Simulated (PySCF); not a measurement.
**Identify the compound**

The spectra below were simulated for a compound C5H8ClFSi.

$^{1}$H NMR (400 MHz, computed): δ 6.58 (m, 1H), 6.14 (m, 1H), 5.36 (m, 1H), 5.20 (m, 1H), 2.50 (m, 1H), 1.62 (m, 1H), 1.17 (m, 1H), 0.74 (m, 1H).

$^{13}$C{$^{1}$H} NMR (computed): δ 141.1, 134.3, 89.5, 24.5, 14.3.

PySCF 2.14 calculation with σ from GIAO-PBE0/pcSseg-1 and GFN2-xTB structure; one conformer, isolated molecule, no relativistic terms.

Referencing at the same level of theory: TMS for $^{1}$H (31.72 ppm), $^{13}$C (186.93 ppm).

**Question.** What is the structure?

**Answer.** 
Rings plus π bonds: 2 (1 ring in the answer). 5 carbon signals for 5 carbons: no two carbons are equivalent. Carbon types of the structure: 3 × CH, 2 × CH2, leaving 1 H on heteroatoms. δC 141.1, 134.3: alkene CH; an sp2 carbon of a C=C bond. δC 89.5: allylic sp3 CH bonded to F and Si; pulled downfield by the heteroatom. δC 24.5: allylic sp3 CH2; a saturated carbon with 2 carbon neighbours and no heteroatom attached. δH 6.58, 6.14: hydrogen on an alkene CH; attached to an sp2 carbon and in the plane of the double bond. δH 5.36: hydrogen on a silicon bonded to 2 C, Cl, in a 6-membered ring. δH 5.20: hydrogen on an allylic sp3 CH bonded to F and Si; its carbon carries F, an electronegative neighbour. δH 2.50, 1.62: hydrogen on an allylic sp3 CH2; allylic position.

The compound is `F[C@@H]1C=CCC[Si@@H]1Cl`.

The shifts were computed for this structure.

Splittings by $^{19}$F in the carbon and heteronuclear signals aren't shown, as no couplings were computed. Shifts are as computed. Against solution values, carbons near 30 ppm lie about +3 ppm off and those near 130 ppm about +5 ppm. Of 1309 compounds with measured shifts, 239 miss one by over three times the rms of a fit or turn the order of signals round; such compounds aren't used in these exercises. No couplings were computed; multiplicities are counted from neighbouring protons, with m where these are inequivalent, close in shift, in a saturated or five-membered ring or joined by F or P, and br s for small geminal =CH2 splittings.

Cost: the PBE0/pcSseg-1 NMR shielding run behind this (16 atoms in its input) took 83 s (wall time) on one thread of Intel Xeon at 2.5 GHz, with a peak memory of 0.85 GiB. The host was shared with other jobs, which can slow a run.
